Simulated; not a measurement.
GeI, charge +1, singlet, geometry from GFN2-xTB (a state made from the parent by changing its charge) (all electrons, no relativity); B97M-V/STO-3G run with an electronic-structure code.

Here is a job for the program.
Input:
```yaml
crystal:
  periodic: [false, false, false]
  atoms:
    - {symbol: Ge, position_ang: [-0.00000000, -0.00000000, -1.52512381]}
    - {symbol: I, position_ang: [0.00000000, 0.00000000, 0.92082947]}
basis:
  gaussian:
    orbitals: STO-3G
hamiltonian:
  xc: {name: B97M-V}
total_charge: 1
```

What the program printed (banner, timings and long lists left out):

```
Functional definition: B97M-V
451 factors; integrals over basis functions are off by at most 2.4e-5 eV
mean field evaluation 1: about -242113.4227 eV, gradient 1.2e2 eV
mean field evaluation 2: about -242191.9807 eV, gradient 6.3e1 eV
mean field evaluation 4: about -242318.2021 eV, gradient 1.5e1 eV
mean field evaluation 8: about -242318.2014 eV, gradient 1.5e1 eV
mean field evaluation 16: about -242320.0516 eV, gradient 5.3e-6 eV
mean field evaluation 32: about -242298.6307 eV, gradient 3.6e1 eV
mean field -242320.05163717 eV, -8905.0976472357 hartree, gradient 5.3e-6 eV, S^2 0.000000; 2 other end points of the search recorded, 0 dependent functions left out
reference -242320.05166024 eV, -8905.0976480837 hartree; 42, 42 occupied and 3, 3 virtual orbitals, 451 factors
Total energy: -242320.05166024 eV, -8905.0976480837 hartree
```
